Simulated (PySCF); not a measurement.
HCl2FSi, singlet, geometry from GFN2-xTB.

PySCF was given this input:
```python
from pyscf import gto, scf, dft, solvent

mol = gto.Mole()
mol.atom = '''
    Si    0.004010    0.406522    0.356339
    F    -0.113682    1.653314   -0.650913
    Cl   -1.624267   -0.708086    0.078774
    Cl    1.677728   -0.561506   -0.125606
    H     0.058174    1.011940    1.665624
'''
mol.basis = 'cc-pvdz'
mol.charge = 0
mol.spin = 0
mol.verbose = 4
mol.build()

mf = dft.RKS(mol)
mf.xc = 'pbe'
mf = mf.PCM()
mf.with_solvent.method = 'IEF-PCM'
mf.with_solvent.eps = 4.7113
mf.kernel()
```

What is the computed number of basis functions (PBE/cc-pVDZ, IEF-PCM(chloroform) run with PySCF)?

73

Predict the nuclear repulsion energy from PBE/cc-pVDZ, IEF-PCM(chloroform).

283.3304 Eh

What is the computed dipole moment (PBE/cc-pVDZ, IEF-PCM(chloroform))?

1.31 D

Estimate the Mulliken (on the basis functions themselves) charges in atom order that PBE/cc-pVDZ, IEF-PCM(chloroform) returns for this input.

Si1 0.52, F2 -0.25, Cl3 -0.13, Cl4 -0.13, H5 -0.02
